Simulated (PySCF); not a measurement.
Spectrum to structure. Level of theory: PySCF 2.14.0, density-fitted response routines, TDDFT PBE0/def2-SVPD, vertical, gas phase, core orbitals frozen in the response. Geometries: GFN2-xTB, one conformer each.

```csv
state,λ (nm),f
S1,223.3,0.329
S2,218.2,0.017
S3,209.4,0.0008
S4,192.5,0.0001
S5,185.1,0.0005
S6,175.3,0.292
```

Triplets computed (Tamm–Dancoff): 4.03, 5.33 eV.

Problem. Which candidate is it? All have the formula C5H7FO3.
A. `CC[C@@H]1OC(=O)O[C@@H]1F`
B. `COCOC(=O)/C=C/F`
C. `CO/C(F)=C/OC(C)=O`
D. `C=C[C@@H]1OCO[C@@H](F)O1`
E. `O1CC[C@@H](OC1=O)CF`

Solution. C. Its S1 lies at 5.55 eV; the nearest of the others has S1 at 5.03 eV. S1 is HOMO→LUMO (96%). Löwdin shares by element: HOMO carbon 49% or more, oxygen 33% or more (atoms not listed hold the other 18%); LUMO carbon 42% or more, oxygen 32% or more (atoms not listed hold the other 26%). At the same level the other candidates give, for their lowest levels:
- `CC[C@@H]1OC(=O)O[C@@H]1F`: 174 nm (f 0.000); 149 nm (f 0.007); 148 nm (f 0.053); 143 nm (f 0.130); 139 nm (f 0.046); T1 6.64 eV; HOMO -9.09, LUMO 0.18 eV
- `O=C1OCC[C@H](CF)O1`: 180 nm (f 0.000); 166 nm (f 0.006); 161 nm (f 0.002); 152 nm (f 0.072); 148 nm (f 0.033); T1 6.37 eV; HOMO -8.30, LUMO 0.11 eV
- `COCOC(=O)/C=C/F`: 247 nm (f 0.000); 202 nm (f 0.027); 196 nm (f 0.344); 187 nm (f 0.103); 161 nm (f 0.009); T1 3.87 eV; HOMO -8.22, LUMO -1.50 eV
- `C=C[C@@H]1OCO[C@@H](F)O1`: 176 nm (f 0.002); 165 nm (f 0.000); 160 nm (f 0.002); 158 nm (f 0.469); 153 nm (f 0.039); T1 4.48 eV; HOMO -8.42, LUMO -0.39 eV

The values belong to the conformer `[CH3:1][O:2]/[C:3]([F:4])=[CH:5]/[O:6][C:7]([CH3:8])=[O:9]`: C1–O2–C3–F4 0°, C3–C5–O6–C7 180°, C5–O6–C7–C8 180°.

Run times: 5 timed runs behind this (TDDFT PBE0/def2-SVPD; inputs of 16 atoms) took 40 to 84 s of wall time each (median 47 s), on one thread of various Arm Neoverse and Intel Xeon processors. The hosts were shared with other jobs.
